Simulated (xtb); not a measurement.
CH4BeO2, SMILES C[O][Be][OH]. All values are semi-empirical tight-binding results from xtb (GFN2-xTB unless named), good for trends rather than for accurate numbers. Coordinates come from a GFN2-xTB optimisation. Other conformers were not sampled.

Optimised geometry:

```xyz
8

Be     0.4343     0.1428     0.6393
O      1.2581     0.4082     1.7216
H      1.8698     0.6131     2.4047
O     -0.3637    -0.1163    -0.4586
C     -1.1252    -0.3677    -1.5703
H     -1.2783     0.5541    -2.1449
H     -0.6272    -1.1010    -2.2163
H     -2.1058    -0.7660    -1.2831
```
Charge 0, spin multiplicity 1.

For metal compounds this method's bond lengths and energies can be far off.

```json
{
 "point_group_as_xtb_finds_it": "Cs",
 "orbital_gap": "8.79 eV",
 "zero_point_energy": "34.5 kcal/mol",
 "G − E(el) at 298.15 K (modified RRHO)": "17.0 kcal/mol"
}
```

Computed IR lines (harmonic; lines under 4 % of the strongest left out, lines within 3 cm⁻¹ merged):
ν (cm⁻¹): 259 (m), 327 (m), 1416 (w), 1600 (vs), 2891 (m), 2919 (w), 3898 (w) (against the strongest line: vs over 80 %, s over 45 %, m over 15 %, w over 4 %, vw less)

Task: Give the atomic charges and the Wiberg bond orders between heavy atoms. (An estimate is asked for; the answer gives what the named calculation found.)

Result: charges (e) Be1 0.68, O2 -0.64, H3 0.30, O4 -0.49, C5 0.07, H6 0.03, H7 0.03, H8 0.03. Bond orders Be1–O2 1.09, Be1–O4 1.06, O4–C5 1.01.
